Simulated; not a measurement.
Computed with an electronic-structure code on PBE0-D4/def2-TZVP structures; ΔE is electronic, products minus reactants. CCSD(T)/CBS adds triple-zeta CCSD(T) − MP2 to the extrapolated MP2 energy (def2 sets, frozen cores). DFT in def2-TZVPP. For Se outer-core shells are correlated without core-valence functions, which leaves a few kJ/mol of doubt a bond. Scalar relativity is left out up to krypton. Each species was taken in one conformer, which may not be the lowest.

`[SeH][SiH]1BC1` + `CCBO` → `CCB[SeH]` + `O[SiH]1BC1`  (redistribution)

```tsv
level	ΔE (kJ/mol)
PBE0-D4	48.1
r2SCAN	44.4
PBE0	48.3
HF/def2-TZVPP	42.5
MP2/def2-TZVPP	40.7
SCS-MP2/def2-TZVPP	40.3
CCSD/def2-TZVPP	40.2
MP2/def2-QZVPP	40.4
```

What does CCSD(T)/CBS give? (Best estimate.)

The program gave: +40.8 kJ/mol. The listed levels differ from it by 7.3, 3.6, 7.5, 1.7, -0.1, -0.5, -0.6, -0.4 kJ/mol.

Largest T1 diagnostic among the species: 0.014.

CCSD(T)/CBS has its own doubt, a few kJ/mol and more with outer-core shells, so smaller differences from it don't rank the levels.

Wall times of runs on species here (9 to 11 atoms): PBE0-D4/def2-TZVPP single point (4 runs), 2.5 to 5.5 s each; CCSD(T)/def2-TZVPP single point (4 runs), 57 s to 2.5 min each. They ran on 2 to 4 threads of Arm Neoverse V1 or Arm Neoverse V2 (where recorded). Some hosts were shared, and the program was a development build.
